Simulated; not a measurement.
`CC(C)[Si]N` and `CC(C)I` differ in one atom or group.

PBE0-D4/def2-TZVP geometries, multiplicity 1. Each molecule was computed in one conformer, which needn't be the lowest.

Elements past krypton have def2 core potentials.

```csv
property,`CC(C)[Si]N`
"ideal-gas entropy at 298 K and 1 bar (rigid rotor, harmonic PBE0-D4/def2-TZVP) / J/(mol·K)",349
LUMO energy (PBE0/def2-TZVPP) / eV,-1.06
HOMO–LUMO gap (ωB97M-V/def2-TZVPP) / eV,8.83
HOMO–LUMO gap (PBE0/def2-TZVPP) / eV,4.81
size of the dipole moment (B3LYP/def2-TZVPP) / D,1.83
HOMO–LUMO gap (PBE/def2-TZVPP) / eV,2.94
```

(1) Give the same properties after the change, and the shifts. (Best estimate.)

## Answers

(1) Computed: 
| property | `CC(C)I` | shift |
| --- | --- | --- |
| ideal-gas entropy at 298 K and 1 bar (rigid rotor, harmonic PBE0-D4/def2-TZVP) / J/(mol·K) | 322 | -27 |
| LUMO energy (PBE0/def2-TZVPP) / eV | -0.72 | 0.34 |
| HOMO–LUMO gap (ωB97M-V/def2-TZVPP) / eV | 10.55 | 1.72 |
| HOMO–LUMO gap (PBE0/def2-TZVPP) / eV | 6.43 | 1.62 |
| size of the dipole moment (B3LYP/def2-TZVPP) / D | 2.20 | 0.37 |
| HOMO–LUMO gap (PBE/def2-TZVPP) / eV | 4.37 | 1.43 |

With PBE0 the HOMO falls by 1.28 eV and the LUMO rises by 0.34 eV, so the gap widens by about 1.62 eV. PBE moves the HOMO by -1.18 eV and ωB97M-V by -1.37 eV. The zero-point energy changes by -69.0 kJ/mol with -9 modes. Dipoles are sizes alone; their direction can turn. Modes under 60 cm⁻¹, often nearly free rotors, make the harmonic entropy too high.

B3LYP here is the variant with VWN-RPA as its local correlation; programs differ in this.

Spin–orbit coupling is left out; it splits and shifts lone-pair levels of the heavy atoms by tenths of an eV.

Positive LUMOs are unbound, so they and the gaps depend on the basis.

Wall times of runs on species here (11 to 14 atoms): PBE0-D4/def2-TZVPP single point (2 runs), 2.2 to 3.4 s each; B97M-V/def2-TZVPP single point (2 runs), 8 to 11 s each; wB97M-V/def2-TZVPP single point (2 runs), 9 to 13 s each; PBE0-D4/def2-TZVP relaxation (2 runs), 19 to 94 s each; PBE0-D4/def2-TZVP vibrational analysis (2 runs), 2 to 3.3 min each. They ran on 4 threads of Arm Neoverse V2. The hosts were shared, and the program was a development build.
